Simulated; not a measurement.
Values are calculated unless marked as measured or tabulated.
Cf2+, 96 electrons, occupied as [Rn] 5f9 6f1 (not the ground configuration).

Level of theory: scalar-relativistic Kohn-Sham, SCAN, spin-polarised, spherical densities, finite nucleus; open shells are filled with parallel spins first (spin-orbit coupling, left out, can overturn this in heavy ions); meta-GGA in the generalised Kohn-Sham scheme; Fermi nuclear charge, rms radius 5.84 fm (estimated from 0.836 A^(1/3) + 0.57 fm) (a radial shooting solver on a logarithmic mesh with Libxc functionals).

Energy parts (eV):
| part | energy |
|---|---|
| total | -895706.99 |
| kinetic | 1082824.07 |
| electron-nucleus | -2292208.25 |
| Hartree | 328117.20 |
| exchange-correlation | -14440.00 |

Orbitals (lengths in bohr, moments of r in powers of bohr; r(90%) holds 90 % of the orbital's charge):
| orbital | occ. | eigenvalue (eV) | <1/r> | r(90%) |
|---|---|---|---|---|
| 1s up | 1 | -135651.1 | 138.0 | 0.0231 |
| 1s down | 1 | -135651.1 | 138.0 | 0.0231 |
| 2s up | 1 | -26057.27 | 32.61 | 0.0815 |
| 2s down | 1 | -26057.22 | 32.61 | 0.0815 |
| 2p up | 3 | -21138.28 | 26.21 | 0.0809 |
| 2p down | 3 | -21138.24 | 26.21 | 0.0809 |
| 3s up | 1 | -6745.954 | 11.95 | 0.197 |
| 3s down | 1 | -6745.363 | 11.95 | 0.197 |
| 3p up | 3 | -5395.896 | 10.17 | 0.210 |
| 3p down | 3 | -5395.210 | 10.17 | 0.210 |
| 3d up | 5 | -4332.233 | 9.351 | 0.198 |
| 3d down | 5 | -4331.610 | 9.351 | 0.198 |
| 4s up | 1 | -1807.494 | 5.227 | 0.412 |
| 4s down | 1 | -1807.004 | 5.226 | 0.412 |
| 4p up | 3 | -1366.290 | 4.526 | 0.452 |
| 4p down | 3 | -1365.862 | 4.525 | 0.452 |
| 4d up | 5 | -959.3853 | 4.082 | 0.479 |
| 4d down | 5 | -958.8575 | 4.082 | 0.479 |
| 4f up | 7 | -544.1368 | 3.740 | 0.485 |
| 4f down | 7 | -543.2878 | 3.741 | 0.485 |
| 5s up | 1 | -432.0789 | 2.395 | 0.831 |
| 5s down | 1 | -429.6568 | 2.402 | 0.830 |
| 5p up | 3 | -292.3531 | 2.051 | 0.945 |
| 5p down | 3 | -289.3145 | 2.056 | 0.945 |
| 5d up | 5 | -154.3370 | 1.726 | 1.12 |
| 5d down | 5 | -150.9513 | 1.726 | 1.12 |
| 5f up | 7 | -29.0061 | 1.186 | 1.77 |
| 5f down | 2 | -25.6999 | 1.171 | 1.82 |
| 6s up | 1 | -80.0334 | 1.023 | 1.84 |
| 6s down | 1 | -78.8913 | 1.017 | 1.85 |
| 6p up | 3 | -47.2301 | 0.8022 | 2.30 |
| 6p down | 3 | -45.9877 | 0.8008 | 2.31 |
| 6f up | 1 | -6.1732 | 0.2018 | 8.51 |

The highest occupied level is 6f up at -6.173 eV. Summed over all electrons, <r^2> = 87.74 bohr^2, which gives a Langevin (diamagnetic) susceptibility term of -69.5 x 10^-6 cm^3/mol.

Empty levels of this run are not shown, since the potential may be unsettled where no density lies.

Time and hardware: the run behind this took 0.48 s of wall time on one thread (processor not recorded).
